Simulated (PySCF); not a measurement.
Intended: COS, charge +1, doublet, at a GFN2-xTB geometry (a state made from the parent by changing its charge; the spin is typed, not shown lowest), PBE0/cc-pVDZ run with PySCF.

Input for PySCF:
```python
from pyscf import gto, scf, dft

mol = gto.Mole()
mol.atom = '''
    O    -0.00000000   -0.00000000   -1.68367357
    C    -0.00000000   -0.00000000   -0.55245671
    S     0.00000000    0.00000000    1.04900805
'''
mol.basis = 'cc-pvdz'
mol.charge = 1
mol.spin = 1
mol.verbose = 3
mol.build()

mf = dft.UKS(mol)
mf.xc = '0.25*HF + PBE, PBE'
mf.kernel()
```

The log (banner, timings and long lists left out):

```
converged SCF energy = -520.409171433059  <S^2> = 0.76888191  2S+1 = 2.0187936
```

Find the mistake and give the fix.

The exchange weights add up to more than one. The run ends without an error, but with the wrong result: -520.40917 Eh against -510.87764 Eh for the correct input (-9.53 Eh). Signs: functional in use 0.25*HF + PBE, PBE in place of pbe0; <S^2> 0.77 in place of 0.76. Mend: '0.25*HF + 0.75*PBE, PBE'.
```diff
 mf = dft.UKS(mol)
-mf.xc = '0.25*HF + PBE, PBE'
+mf.xc = 'pbe0'
 mf.kernel()
```
